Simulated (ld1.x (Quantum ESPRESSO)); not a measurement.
## PBE RRKJ dataset for sulfur, scalar-relativistic all-electron reference.

The input file (ld1.x (Quantum ESPRESSO) 7.5):

```
&input
   title='S', zed=16., rel=1, dft='PBE', iswitch=3,
   config='[Ne] 3s2 3p3.75 3d-2',
   nld=3, rlderiv=1.20, eminld=-3.0, emaxld=5.0, deld=0.02
 /
 &inputp
   pseudotype=2, tm=.false., rho0=0.01, lloc=-1, rcloc=0.45,
   nlcc=.true., new_core_ps=.true., rcore=0.35,
   file_pseudopw='S.UPF', file_wfcaegen='ae.wfc', file_wfcncgen='nc.wfc', file_beta='beta', file_chi='chi'
 /
3
3S  1  0   2.00   0.00  1.10  1.10  0.0
3P  2  1   3.75   0.00  0.45  0.45  0.0
3D  3  2  -2.00   0.05  0.95  0.95  0.0
 &test
   configts(1)='3s2 3p3.75'
 /
```

Command:

```bash
ld1.x < S.in > S.out
```

Resulting log (shortened: banner, matrices, multipoles, cross overlaps and the repeated all-electron block are left out):

```
[... start of the log left out ...]
     Exc  =     -50.785936 Ry,     -25.392968 Ha,    -690.977859 eV

     normalization and overlap integrals

     s(1S/1S) =  1.000000  <r> =   0.0969  <r2> =    0.0126  r(max) =   0.0633
     s(2S/2S) =  1.000000  <r> =   0.4790  <r2> =    0.2730  r(max) =   0.3877
     s(2P/2P) =  1.000000  <r> =   0.4425  <r2> =    0.2448  r(max) =   0.3254
     s(3S/3S) =  1.000000  <r> =   1.6805  <r2> =    3.2806  r(max) =   1.4048
     s(3P/3P) =  1.000000  <r> =   2.0209  <r2> =    4.8885  r(max) =   1.5919

     ------------------------ End of All-electron run ------------------------

     --------------------- Generating NC pseudopotential ---------------------

      Generating local potential from pseudized AE potential:
      Matching radius rcloc =   0.4500

      Local pseudo, rcloc= 0.450 Estimated cut-off energy=   116.05 Ry

      Computing core charge for nlcc:

       r > 0.35 : true rho core
      Core charge pseudized with two Bessel functions
      Integrated core pseudo-charge :   8.39
     Message from routine compute phi:
     negative determinant

      ld=   0.914160 f2ae -2.924449 faenor  0.166858
           0        1152        1151   99.724489406190571

 %%%%%%%%%%%%%%%%%%%%%%%%%%%%%%%%%%%%%%%%%%%%%%%%%%%%%%%%%%%%%%%%%%%%%%%%%%%%%%
     Error in routine compute_chi (1):
     n is too large
 %%%%%%%%%%%%%%%%%%%%%%%%%%%%%%%%%%%%%%%%%%%%%%%%%%%%%%%%%%%%%%%%%%%%%%%%%%%%%%

     stopping ...
```

The run stopped because the Bessel-function wave could not be built (negative determinant in compute_phi), and the routine for χ then failed on it.

The run took about 0.61 s on one core of a shared server CPU.
